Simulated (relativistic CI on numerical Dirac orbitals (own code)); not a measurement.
**Hs80+: q coefficients and field-shift factors**

Computed by Dirac-Coulomb-Breit CI, KLI orbitals optimised for each configuration, derivatives by finite differences, unscaled Slater integrals, QED left out (own radial code, finite nucleus).

CI space (outside the closed core [Ne] 3s2): 3p6 3d10, 3p6 3d9 4s, 3p6 3d9 4p, 3p6 3d9 4d, 3p5 3d10 4s, 3p6 3d9 4f, 3p6 3d8 4s2, 3p5 3d10 4p. Levels of other configurations are missing.

With x = (α/α₀)² − 1 an excitation energy changes as ω = ω₀ + qx; K = 2q/ω₀ is the relative enhancement. Terms are leading LS components, so labels can repeat. The field-shift factor is F = δν/δ⟨r²⟩ for the transition from the lowest level.

Lowest level 3p6 3d10 1S_0.

```tsv
Level	ω₀ (cm⁻¹)	q (cm⁻¹)	F (GHz/fm²)
3p6 3d9 4s 3D_3	29922132	-1.346e+07	82400
3p6 3d9 4s 1D_2	29952209	-1.344e+07	82300
3p6 3d9 4p 3P°_2	31530044	-1.302e+07	18400
3p6 3d9 4p 3F°_3	31541919	-1.302e+07	18300
3p6 3d9 4s 3D_1	33153484	-1.009e+07	83100
3p6 3d9 4s 3D_2	33168840	-1.009e+07	83100
3p6 3d9 4p 3F°_2	34753177	-9.668e+06	19100
3p6 3d9 4p 3D°_1	34810582	-9.635e+06	19000
3p6 3d9 4p 1D°_2	37978542	-2.964e+06	9540
3p6 3d9 4p 1P°_1	37988500	-3.03e+06	10300
3p6 3d9 4p 3F°_4	37989294	-2.349e+06	2730
3p6 3d9 4p 3D°_3	38060603	-2.34e+06	2730
3p5 3d10 4s 3P°_2	38473084	-8.914e+06	76800
```

At this charge energies of transitions that change n are usually good to better than 1 %, and those within a shell (Δn = 0) to a few per cent.

Task: Which transition from the lowest level has the largest |K|?

Result: 3p6 3d9 4s 3D_3 at 29922132 cm⁻¹, K = -0.899.
